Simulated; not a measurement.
A single point on C₃H₄BFO₂, SMILES `COB1OC=C1F`.

```yaml
crystal:
  periodic: [false, false, false]
  atoms:
    - {symbol: C, position_ang: [-0.070124, -1.752732, -1.138401]}
    - {symbol: O, position_ang: [-0.229994, -0.339207, -1.167364]}
    - {symbol: B, position_ang: [-0.055871, 0.390718, -0.077051]}
    - {symbol: O, position_ang: [0.294262, -0.032747, 1.232417]}
    - {symbol: C, position_ang: [0.226487, 1.354556, 1.582549]}
    - {symbol: C, position_ang: [-0.103767, 1.880958, 0.408085]}
    - {symbol: F, position_ang: [-0.328049, 3.122418, 0.017074]}
    - {symbol: H, position_ang: [-1.009336, -2.210930, -1.449779]}
    - {symbol: H, position_ang: [0.712821, -2.024375, -1.847089]}
    - {symbol: H, position_ang: [0.198113, -2.103531, -0.140575]}
    - {symbol: H, position_ang: [0.430959, 1.657874, 2.600732]}
basis:
  gaussian: {orbitals: def2-QZVPP}
correlation: {method: mp2}
```

```sh
$ dft run in.yaml --threads 4 --pin off --events-out ev --progress --plain
```

It prints (some lines left out):

```
Functional definition: HF
3197 factors; integrals over basis functions are off by at most 7.7e-4 eV
mean field evaluation 1: about -10607.1989 eV, gradient 4.4e1 eV
mean field evaluation 2: about -10607.3835 eV, gradient 4.4e1 eV
mean field evaluation 4: about -10611.3951 eV, gradient 5.5e0 eV
mean field evaluation 8: about -10611.4758 eV, gradient 3.1e-1 eV
mean field -10611.47615476 eV, -389.9645559707 hartree, gradient 2.5e-6 eV, S^2 0.000000; 0 other end points of the search recorded, 0 dependent functions left out; unrestricted orbitals would lower it
mean field evaluation 16: about -10611.3956 eV, gradient 2.1e0 eV
7 core orbitals not correlated: weight in the atoms' cores, before any rotation towards them, 1.000 or more for the frozen orbitals, at most 0.000 for the correlated occupied ones
reference -10611.47615476 eV, -389.9645559707 hartree; 19, 19 occupied and 493, 493 virtual orbitals, 3197 factors
second order -37.38478059 eV of doubles, -0.00000000 eV of singles
Total energy: -10648.86093536 eV, -391.3384213171 hartree
```

It took 18 s on 4 threads of a server CPU on a shared host, with 3.6 GiB of host memory at the peak.
